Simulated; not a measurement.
Cost and result up the ladder for Cu(PH3)(NCS) (CH3CuNPS) (8 atoms). The state is a singlet with charge 0. Geometry: PBE-D4/def2-SVP.

Cartesian coordinates in Å:
```
Cu 0.0923 -0.0113 0.1313
P -1.1350 0.1696 -1.6228
H -1.5623 1.4661 -2.0536
H -2.4104 -0.4792 -1.6600
H -0.6394 -0.3010 -2.8805
N 1.1223 -0.1642 1.6024
C 1.8088 -0.2698 2.5863
S 2.7236 -0.4101 3.8968
```

The program on 4 threads of Arm Neoverse V2 on a shared host. Times are rough, and most runs start from the orbitals of an earlier one. ωB97M-V/def2-TZVP serves as the yardstick here, not as an exact answer. Differences are given only for rows in sets of like size (and for xTB, whose basis is part of the method), since another set adds its own error. Binding counts from free atoms at the same level (Cu doublet, P quartet, H doublet, N quartet, C triplet, S triplet; other spins of the atoms weren't run), without zero-point energy or a counterpoise term.

The 6-31G sets use Cartesian d functions. B3LYP takes the VWN-RPA correlation. Correlated methods freeze 21 core orbitals.

Correlated methods converge slowly with the basis.

```json
{"level": "HF/6-31G", "functions": "79", "wall time": "0.45 s", "binding energy per atom (eV)": "1.84", "difference from ωB97M-V/def2-TZVP (eV)": "–"}
{"level": "PBE-D4/def2-SVP", "functions": "110", "wall time": "0.95 s", "binding energy per atom (eV)": "3.66", "difference from ωB97M-V/def2-TZVP (eV)": "–"}
{"level": "LDA (SPW92)/def2-TZVP", "functions": "199", "wall time": "1.1 s", "binding energy per atom (eV)": "4.10", "difference from ωB97M-V/def2-TZVP (eV)": "0.64"}
{"level": "B3LYP-D4/6-31G", "functions": "79", "wall time": "1.1 s", "binding energy per atom (eV)": "3.28", "difference from ωB97M-V/def2-TZVP (eV)": "–"}
{"level": "PBE0-D4/def2-SVP", "functions": "110", "wall time": "1.3 s", "binding energy per atom (eV)": "3.48", "difference from ωB97M-V/def2-TZVP (eV)": "–"}
{"level": "HF/def2-TZVP", "functions": "199", "wall time": "1.9 s", "binding energy per atom (eV)": "2.12", "difference from ωB97M-V/def2-TZVP (eV)": "-1.35"}
{"level": "revPBE-D4/def2-TZVP (with forces)", "functions": "199", "wall time": "2.2 s", "binding energy per atom (eV)": "3.50", "difference from ωB97M-V/def2-TZVP (eV)": "0.03"}
{"level": "PBE-D4/def2-TZVPD", "functions": "238", "wall time": "2.6 s", "binding energy per atom (eV)": "3.61", "difference from ωB97M-V/def2-TZVP (eV)": "0.15"}
{"level": "BHLYP-D4/def2-TZVP", "functions": "199", "wall time": "3.2 s", "binding energy per atom (eV)": "3.26", "difference from ωB97M-V/def2-TZVP (eV)": "-0.21"}
{"level": "PBE0-D4/def2-TZVPD", "functions": "238", "wall time": "4 s", "binding energy per atom (eV)": "3.45", "difference from ωB97M-V/def2-TZVP (eV)": "-0.01"}
{"level": "r2SCANh-D4/def2-TZVP", "functions": "199", "wall time": "5 s", "binding energy per atom (eV)": "3.44", "difference from ωB97M-V/def2-TZVP (eV)": "-0.03"}
{"level": "r2SCAN-D4/def2-TZVPD", "functions": "238", "wall time": "6 s", "binding energy per atom (eV)": "3.50", "difference from ωB97M-V/def2-TZVP (eV)": "0.04"}
{"level": "ωB97M-V/def2-TZVP", "functions": "199", "wall time": "8.5 s", "binding energy per atom (eV)": "3.47", "difference from ωB97M-V/def2-TZVP (eV)": "0.00"}
{"level": "CCSD(T)/def2-TZVP", "functions": "199", "wall time": "62 s", "binding energy per atom (eV)": "3.28", "difference from ωB97M-V/def2-TZVP (eV)": "-0.19"}
```
